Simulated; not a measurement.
Harmonic frequencies (cm⁻¹) at PBE0-D4/def2-TZVP from the program: 141, 188, 429, 439, 470, 651, 712, 770, 828, 922, 981, 998, 1147, 1185, 1395, 1676, 2216, 2223, 3016, 3444, 3755.

Each molecule was computed in one conformer, which needn't be the lowest.

Problem. Which molecule is it?
A. `O[SiH]1CN1`
B. `CO[Si]N`
C. `O=CN[SiH3]`
D. `N=C[SiH2]O`

Solution. D.

Wall times of runs on species here: PBE0-D4/def2-TZVP vibrational analysis (4 runs), 50 s to 2 min each. They ran on 2 to 4 threads of Arm Neoverse V2. Shared hosts; development build.
